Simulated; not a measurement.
The rutherfordium ion Rf2+, configuration [Rn] 5f14 7s1 6f1 (not the ground configuration). All-electron calculation, Dirac Kohn-Sham, exchange-only LDA, spin-unpolarised, spherical densities, point nucleus; open shells are shared between the two j in proportion to 2j + 1. Program: a radial shooting solver on a logarithmic mesh with Libxc functionals.

Radial electron density D(r) = 4 pi r^2 rho(r):

| r (bohr) | D(r) (e/bohr) |
|---|---|
| 0.00131 | 63.57 |
| 0.00155 | 75.20 |
| 0.001833 | 88.14 |
| 0.002168 | 102.2 |
| 0.002565 | 117.0 |
| 0.003034 | 131.9 |
| 0.003589 | 146.2 |
| 0.004246 | 158.8 |
| 0.005023 | 168.6 |
| 0.005942 | 174.5 |
| 0.006973 | 175.8 |
| 0.008248 | 172.6 |
| 0.009757 | 165.7 |
| 0.01154 | 157.4 |
| 0.01365 | 151.2 |
| 0.01615 | 150.7 |
| 0.01911 | 158.4 |
| 0.0226 | 173.7 |
| 0.02673 | 191.9 |
| 0.03163 | 205.0 |
| 0.03741 | 206.0 |
| 0.0439 | 194.8 |
| 0.05193 | 177.9 |
| 0.06143 | 169.8 |
| 0.07267 | 179.2 |
| 0.08597 | 198.7 |
| 0.1017 | 207.0 |
| 0.1203 | 189.5 |
| 0.1423 | 157.0 |
| 0.1683 | 138.3 |
| 0.1991 | 146.0 |
| 0.2337 | 157.4 |
| 0.2764 | 145.0 |
| 0.327 | 107.6 |
| 0.3868 | 72.86 |
| 0.4576 | 59.45 |
| 0.5413 | 58.98 |
| 0.6403 | 55.49 |
| 0.7575 | 45.34 |
| 0.896 | 33.78 |
| 1.06 | 24.26 |
| 1.254 | 16.65 |
| 1.471 | 10.68 |
| 1.741 | 5.953 |
| 2.059 | 3.006 |
| 2.436 | 1.498 |
| 2.881 | 0.8153 |
| 3.408 | 0.4956 |
| 4.032 | 0.3349 |
| 4.769 | 0.2548 |
| 5.642 | 0.2014 |
| 6.674 | 0.1422 |
| 7.832 | 0.08236 |
| 9.265 | 0.03441 |
| 10.96 | 0.009959 |
| 12.96 | 0.001880 |
| 15.34 | 0.0002167 |

D(r) has 5 maxima, at r = 0.00675, 0.0348, 0.0993, 0.237, 0.541 bohr, and minima at 0.0150, 0.0614, 0.172, 0.492 bohr, inside which lie 2.16, 10.72, 30.28, 64.15 electrons.

The run behind this took 0.33 s (wall time) on one thread (processor not recorded).
